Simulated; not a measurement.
Reactions of `[BH2][AlH][O]C`.

Calculated with an electronic-structure code (gas phase, PBE0-D4/def2-TZVP geometries, no zero-point term in ΔE). CCSD(T)/CBS adds triple-zeta CCSD(T) − MP2 to the extrapolated MP2 energy (def2 sets, frozen cores). This one scheme is used for every species. Double bonds are as drawn, so ΔE can hold a change between cis and trans. Functionals use def2-TZVPP. For Ge, Se outer-core shells are correlated without core-valence functions, which leaves a few kJ/mol of doubt a bond. Scalar relativity is left out up to krypton. One conformer a species, not always the lowest. Close contacts that the SMILES don't draw, and that count in the energies: O···B 1.68 Å in `BCO`.

```csv
reaction,PBE0-D4 (kJ/mol),B2PLYP (kJ/mol),CCSD(T)/CBS(def2) (kJ/mol)
`[BH2][AlH][O]C` + `BN[SiH](C)Cl` → `B[NH][AlH][O]C` + `B[SiH](C)Cl`,-31,-25,-27
`[BH2][AlH][O]C` → `[BH2][AlH2]` + `C=O`,247,235,243
`[BH2][AlH][O]C` + `[Cl][Al]1[CH2][NH]1` → `[BH2][Al]1[CH2][NH]1` + `C[O][AlH][Cl]`,-35,-34,-33
`[BH2][AlH][O]C` + `B[O][GeH2][CH3]` → `B[O][AlH][BH2]` + `C[O][GeH2][CH3]`,-4,-5,-5
`[BH2][AlH][O]C` + `C[SeH]` → `B[Se]C` + `C[O][AlH2]`,-134,-137,-136
`[BH2][AlH][O]C` + H₂ → `C[O][AlH2]` + BH₃,-42,-54,-47
`[BH2][AlH][O]C` + H₂S → `C[O][AlH][SH]` + BH₃,-142,-149,-147
`[BH2][AlH][O]C` → `BO[CH2][AlH2]`,-26,-25,-23
`[BH2][AlH][O]C` + `NC/C(O)=C\F` → `B/C=C(\O)CN` + `C[O][AlH][F]`,-331,-351,-348
`[BH2][AlH][O]C` + `BCO` → `BCOC` + `[BH2][AlH][OH]`,-19,-25,-24
```

Largest T1 diagnostic: 0.016, for `[BH2][Al]1[CH2][NH]1`.

Wall-clock times of runs on species here (2 to 14 atoms): PBE0-D4/def2-TZVPP single point (26 runs), 0.05 to 4.3 s each; PBE0-D4/def2-TZVP vibrational analysis (22 runs), 0.15 s to 3.9 min each. They ran on 2 to 4 threads of various AMD EPYC, Arm Neoverse and Intel Xeon processors (where recorded). Some hosts were shared, so the times are rough. The program was a development build.
